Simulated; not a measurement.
The gradient vanishes at this geometry of CH2Cl (point group C2v).

```xyz
4

C     -0.1727     0.0000     0.0000
H     -0.6771     0.0000     0.9538
H     -0.6771     0.0000    -0.9538
Cl     1.5270     0.0000     0.0000
```
Charge 0, spin multiplicity 2.

Q: Is this stationary point a minimum or a saddle point for frozen-core CCSD(T)/def2-TZVP, unrestricted? Give the evidence from the Hessian.

A: Minimum. Modes (cm⁻¹): 105, 847, 1006, 1429, 3176, 3326. At this point <S²> of the reference = 0.77.
